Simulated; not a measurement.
A set of 12 reactions (redistribution), with CCSD(T)/CBS values in kJ/mol:

```tsv
reaction	ΔE
`N=CB(F)S` + `N[SiH](F)Cl` → `FB(S)Cl` + `N=C[SiH](N)F`	38.2
`C[CH2][Zn][SH]` + `B[SiH]1BO1` → `[BH2][Zn][CH2]C` + `S[SiH]1BO1`	62.8
`[NH2][SbH][SH]` + `OBCF` → `[F][SbH][SH]` + `NCBO`	-84.4
`C[SiH2][SiH2]F` + `CC([SiH3])BCl` → `C[SiH2][SiH2]Cl` + `CC([SiH3])BF`	-16.8
`[CH3][Al]([OH])[Br]` + `C[O][Sn]([SH])([Cl])[Cl]` → `[CH3][Al]([SH])[Br]` + `C[O][Sn]([OH])([Cl])[Cl]`	67.5
`C[B]([SiH3])[SnH3]` + `CBNC` → `CBB(C)[SiH3]` + `C[NH][SnH3]`	166.3
`[BH2][GeH2][SiH2][SiH3]` + `[SiH3][SiH2][GeH2][SiH2][SiH3]` → `[SiH3][SiH2][GeH2][GeH2][SiH2][SiH3]` + `B[SiH2][SiH3]`	-5.7
`[SH][AlH][SH]` + `COBCS` → `[SH][Al]([SH])[SH]` + `CBOC`	-164.9
`F[SiH](F)[O][GeH3]` + `[Br][SnH2][Br]` → `F[SiH2][O][GeH3]` + `[F][SnH]([Br])[Br]`	113.6
`[CH3][Ti]([CH3])([CH3])[CH3]` + `[CH3][Ti]([F])([F])[F]` → `[CH3][Ti]([CH3])([CH3])[F]` + `[CH3][Ti]([CH3])([F])[F]`	-29.5
`C[B]([SiH3])[SnH3]` + `CB(F)BCl` → `C[B](F)[SnH3]` + `CB([SiH3])BCl`	-9.4
`NB(N)F` + `FC=[Se]` → `NB(F)F` + `NC=[Se]`	-131.0
```

Computed with an electronic-structure code on PBE0-D4/def2-TZVP structures; ΔE is electronic, products minus reactants. CCSD(T)/CBS adds triple-zeta CCSD(T) − MP2 to the extrapolated MP2 energy (def2 sets, frozen cores). This one scheme is used for every species. Functionals use def2-TZVPP. B3LYP here is the variant with VWN-RPA as its local correlation; programs differ in this. def2 core potentials past Kr. For Br, Ge, Sb, Se, Sn, Ti outer-core shells are correlated without core-valence functions, which leaves a few kJ/mol of doubt a bond. Scalar relativity is left out up to krypton. Each species was taken in one conformer, which may not be the lowest.

**Question.** Give the mean, mean absolute and largest difference (level minus CCSD(T)/CBS, kJ/mol) for: r2SCAN-D4, PBE0-D4, B3LYP-D4, ωB97M-V, B2PLYP, r2SCAN, B3LYP, HF/def2-TZVPP, MP2/def2-TZVPP, SCS-MP2/def2-TZVPP, CCSD(T)/def2-TZVPP, HF/CBS(def2), MP2/CBS(def2), CCSD/CBS(def2). (An estimate is asked.)

**Answer.** The program gave:
```json
{"level": "r2SCAN-D4", "mean": "-1.4", "mean absolute": "4.0", "largest": "8.9"}
{"level": "PBE0-D4", "mean": "-1.2", "mean absolute": "2.9", "largest": "-7.2"}
{"level": "B3LYP-D4", "mean": "-1.0", "mean absolute": "3.6", "largest": "6.5"}
{"level": "ωB97M-V", "mean": "-1.2", "mean absolute": "2.8", "largest": "-7.1"}
{"level": "B2PLYP", "mean": "-0.1", "mean absolute": "2.0", "largest": "-5.0"}
{"level": "r2SCAN", "mean": "-1.3", "mean absolute": "3.8", "largest": "9.0"}
{"level": "B3LYP", "mean": "-0.5", "mean absolute": "3.1", "largest": "-6.2"}
{"level": "HF/def2-TZVPP", "mean": "0.4", "mean absolute": "6.5", "largest": "-21.3"}
{"level": "MP2/def2-TZVPP", "mean": "0.6", "mean absolute": "3.8", "largest": "-7.4"}
{"level": "SCS-MP2/def2-TZVPP", "mean": "0.5", "mean absolute": "2.7", "largest": "-8.7"}
{"level": "CCSD(T)/def2-TZVPP", "mean": "1.0", "mean absolute": "2.4", "largest": "6.6"}
{"level": "HF/CBS(def2)", "mean": "0.2", "mean absolute": "5.9", "largest": "-20.8"}
{"level": "MP2/CBS(def2)", "mean": "-0.4", "mean absolute": "2.2", "largest": "-4.8"}
{"level": "CCSD/CBS(def2)", "mean": "-0.1", "mean absolute": "1.5", "largest": "3.2"}
```

The largest T1 diagnostic in the set is 0.022, for `[CH3][Ti]([F])([F])[F]` (customary mark 0.02).

CCSD(T)/CBS is a level of theory with its own doubt, and the functionals carry their triple-zeta basis error, so these figures describe this set and don't rank the functionals.

Wall times of runs on species here (4 to 20 atoms): PBE0-D4/def2-TZVPP single point (47 runs), 1.2 to 17 s each on 2 to 8 threads, plus one NVIDIA H100 GPU for 5 of the runs; B3LYP-D4/def2-TZVPP single point (47 runs), 1.7 to 20 s each on 2 to 8 threads, plus one NVIDIA H100 GPU for 5 of the runs; B97M-V/def2-TZVPP single point (36 runs), 2.5 to 21 s each on 2 to 8 threads, plus one NVIDIA H100 GPU for 3 of the runs; wB97M-V/def2-TZVPP single point (47 runs), 3 to 27 s each on 2 to 8 threads, plus one NVIDIA H100 GPU for 5 of the runs; CCSD(T)/def2-TZVPP single point (45 runs), 4.6 s to 17 min each on 2 to 8 threads, plus one NVIDIA H100 GPU for 7 of the runs; PBE0-D4/def2-TZVP vibrational analysis (33 runs), 20 s to 7.8 min each on 2 to 8 threads. They ran on various AMD EPYC, Arm Neoverse and Intel Xeon processors (where recorded). Some hosts and some GPUs were shared with other jobs. The program was a development build.
